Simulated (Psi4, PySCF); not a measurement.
C2H7OSi, charge +1, singlet, at a GFN2-xTB geometry (a state made from the parent by changing its charge). Base run: BHANDHLYP/6-31G, TDA (PySCF).

The PySCF input:
```python
from pyscf import gto, scf, dft, tdscf

mol = gto.Mole()
mol.atom = '''
    C     1.683993   -0.756279    0.186624
    Si   -0.013816    0.003130   -0.000529
    C    -1.715089   -0.722752    0.296654
    O     0.121224    1.497454   -0.492491
    H     1.867538   -1.087654    1.208630
    H     1.808385   -1.629555   -0.453619
    H     2.456738   -0.030615   -0.077445
    H    -2.320744   -0.703988   -0.611958
    H    -2.261364   -0.160003    1.056683
    H    -1.670028   -1.757932    0.632524
    H    -0.470307    2.220490   -0.707154
'''
mol.basis = '6-31g'
mol.charge = 1
mol.spin = 0
mol.verbose = 3
mol.build()

mf = dft.RKS(mol)
mf.xc = 'bhandhlyp'
mf.kernel()
td = mf.TDA()
td.nstates = 5
td.kernel()
td.analyze()
```

Programs used: Psi4, PySCF; a row that names a program was run with it.

The base run was repeated with changes; each row names its change, and settings that it needs were set with it.

```csv
change,first excitation (eV),oscillator strength of the first,second (eV)
base,6.06,0.000,7.75
code = psi4,6.06,0.000,7.75
basis = 6-31+G*,6.32,0.000,8.08
basis = 6-31G*,6.37,0.000,8.08
response = full linear response,6.04,0.000,7.73
functional = lc_wpbe,5.96,0.000,7.69
functional = hf,6.85,0.000,9.02
functional = pbe0,5.68,0.000,7.15
nstates = 10,6.06,0.000,7.75
conv_tol = 1e-3,6.06,0.000,7.75
```

An iterative solver can miss low states, so a row lists the states that it found.
